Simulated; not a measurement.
Geometry (Å), basis aug-cc-pVDZ:
```xyz
17

C      3.01285     0.40169     0.10285
C      1.61985    -0.05815     0.52044
C      0.64395    -0.14382    -0.67491
C     -0.71959    -0.60064    -0.30084
C     -1.71224     0.30932     0.32101
O     -3.06395    -0.05174     0.03089
H      3.45171    -0.28595    -0.62402
H      3.68684     0.45613     0.95960
H      2.97809     1.39170    -0.35805
H      1.21016     0.62794     1.26699
H      1.67768    -1.03852     1.00131
H      1.07509    -0.81874    -1.42071
H      0.58986     0.84845    -1.13888
H     -0.93535    -1.66336    -0.26012
H     -1.50976     1.34751     0.01957
H     -1.65183     0.28531     1.41745
H     -3.12979    -0.18686    -0.92152
```

Output of a run of the program:

```
WARN dft: RAYON_NUM_THREADS=12 ignored (pool sized by the plan → 12); use --threads N
Functional definition: HF
integrals: 2.72 GiB planned
2332 factors; integrals over basis functions are off by at most 7.3e-4 eV
1.14 GiB of device memory are held for the factors and their scratch space
mean field: 1.54 GiB planned
mean field evaluation 1: about -7356.9735 eV, gradient 3.3e1 eV
mean field evaluation 2: about -7356.9738 eV, gradient 3.3e1 eV
mean field evaluation 4: about -7363.0559 eV, gradient 4.0e0 eV
mean field evaluation 8: about -7363.2041 eV, gradient 2.2e-1 eV
mean field evaluation 16: about -7363.1842 eV, gradient 1.3e0 eV
mean field -7363.20505117 eV, -270.5927946708 hartree, gradient 3.0e-6 eV, S^2 0.763786; 0 other end points of the search recorded, 0 dependent functions left out
6 core orbitals not correlated
reference -7363.20505117 eV, -270.5927946708 hartree; 19, 18 occupied and 212, 213 virtual orbitals, 2332 factors
densities: 26.07 GiB planned
second order -25.00311545 eV of doubles, -0.00000000 eV of singles
coupled cluster: 18.01 GiB planned
cycle   1  -26.21838296 eV  change    -1.2e0 eV  update   1.1e-1
cycle   2  -26.87236971 eV  change   -6.5e-1 eV  update   3.2e-2
cycle   3  -27.02196152 eV  change   -1.5e-1 eV  update   1.7e-2
cycle   4  -27.02431730 eV  change   -2.4e-3 eV  update   5.4e-3
cycle   5  -27.02255840 eV  change    1.8e-3 eV  update   2.7e-3
cycle   6  -27.02293184 eV  change   -3.7e-4 eV  update   1.1e-3
cycle   7  -27.02277046 eV  change    1.6e-4 eV  update   4.9e-4
cycle   8  -27.02274679 eV  change    2.4e-5 eV  update   2.1e-4
cycle   9  -27.02277543 eV  change   -2.9e-5 eV  update   1.1e-4
cycle  10  -27.02273108 eV  change    4.4e-5 eV  update   5.5e-5
cycle  11  -27.02273277 eV  change   -1.7e-6 eV  update   2.6e-5
cycle  12  -27.02275156 eV  change   -1.9e-5 eV  update   1.2e-5
cycle  13  -27.02276030 eV  change   -8.7e-6 eV  update   5.2e-6
cycle  14  -27.02276541 eV  change   -5.1e-6 eV  update   2.4e-6
perturbative correction -0.87647341 eV, -0.0322098035 hartree
the calculation of the forces begins
1.14 GiB of device memory are held for the factors and their scratch space
Total energy: -7391.10428999 eV, -271.6180727867 hartree
Atom 0 at     3.012847     0.401687     0.102852 Å, force    -0.067836    -0.015502    -0.000457 eV/Å
Atom 1 at     1.619854    -0.058155     0.520443 Å, force    -0.066593    -0.004291    -0.112423 eV/Å
Atom 2 at     0.643950    -0.143819    -0.674910 Å, force     0.285614     0.096996     0.059702 eV/Å
Atom 3 at    -0.719586    -0.600645    -0.300844 Å, force    -0.071294    -0.161506    -0.158526 eV/Å
Atom 4 at    -1.712243     0.309320     0.321006 Å, force    -0.062409     0.182292     0.100498 eV/Å
Atom 5 at    -3.063954    -0.051743     0.030887 Å, force    -0.454833    -0.107436     0.115525 eV/Å
Atom 6 at     3.451709    -0.285950    -0.624020 Å, force     0.182474    -0.316956    -0.318744 eV/Å
Atom 7 at     3.686841     0.456134     0.959595 Å, force     0.290999     0.021512     0.381287 eV/Å
Atom 8 at     2.978092     1.391704    -0.358051 Å, force    -0.030235     0.442501    -0.199653 eV/Å
Atom 9 at     1.210164     0.627942     1.266990 Å, force    -0.193530     0.320762     0.330506 eV/Å
Atom 10 at     1.677683    -1.038521     1.001314 Å, force     0.025952    -0.446002     0.203903 eV/Å
Atom 11 at     1.075086    -0.818739    -1.420714 Å, force     0.181679    -0.303715    -0.319396 eV/Å
Atom 12 at     0.589861     0.848453    -1.138883 Å, force    -0.034019     0.433425    -0.199052 eV/Å
Atom 13 at    -0.935353    -1.663358    -0.260116 Å, force    -0.093417    -0.506779     0.029435 eV/Å
Atom 14 at    -1.509762     1.347508     0.019574 Å, force     0.075626     0.392108    -0.138367 eV/Å
Atom 15 at    -1.651829     0.285306     1.417452 Å, force     0.019531    -0.017906     0.421356 eV/Å
Atom 16 at    -3.129788    -0.186859    -0.921519 Å, force     0.012291    -0.009502    -0.195593 eV/Å
Dipole moment:     0.367019     0.027648    -0.167560 e Å
```

**Question.** Write an input that produces this run.

**Answer.** This is not unique; one that fits is 
Input:
```yaml
crystal:
  periodic: [false, false, false]
  atoms:
    - {symbol: C, position_ang: [3.01284702, 0.40168678, 0.10285175]}
    - {symbol: C, position_ang: [1.61985373, -0.05815493, 0.52044288]}
    - {symbol: C, position_ang: [0.64394957, -0.14381939, -0.67490979]}
    - {symbol: C, position_ang: [-0.71958633, -0.60064488, -0.30084377]}
    - {symbol: C, position_ang: [-1.71224266, 0.30931990, 0.32100608]}
    - {symbol: O, position_ang: [-3.06395417, -0.05174311, 0.03088677]}
    - {symbol: H, position_ang: [3.45170933, -0.28594996, -0.62401991]}
    - {symbol: H, position_ang: [3.68684095, 0.45613397, 0.95959547]}
    - {symbol: H, position_ang: [2.97809240, 1.39170371, -0.35805076]}
    - {symbol: H, position_ang: [1.21016423, 0.62794243, 1.26698963]}
    - {symbol: H, position_ang: [1.67768325, -1.03852123, 1.00131443]}
    - {symbol: H, position_ang: [1.07508579, -0.81873925, -1.42071422]}
    - {symbol: H, position_ang: [0.58986119, 0.84845293, -1.13888260]}
    - {symbol: H, position_ang: [-0.93535297, -1.66335778, -0.26011572]}
    - {symbol: H, position_ang: [-1.50976179, 1.34750783, 0.01957351]}
    - {symbol: H, position_ang: [-1.65182883, 0.28530604, 1.41745242]}
    - {symbol: H, position_ang: [-3.12978802, -0.18685879, -0.92151944]}
basis:
  gaussian:
    orbitals: aug-cc-pVDZ
magnetization: {spin_polarized: true, initial_magnetization: 1}
correlation: {method: ccsd_t, electrons: outside_noble_gas}
output: {forces: true}
```
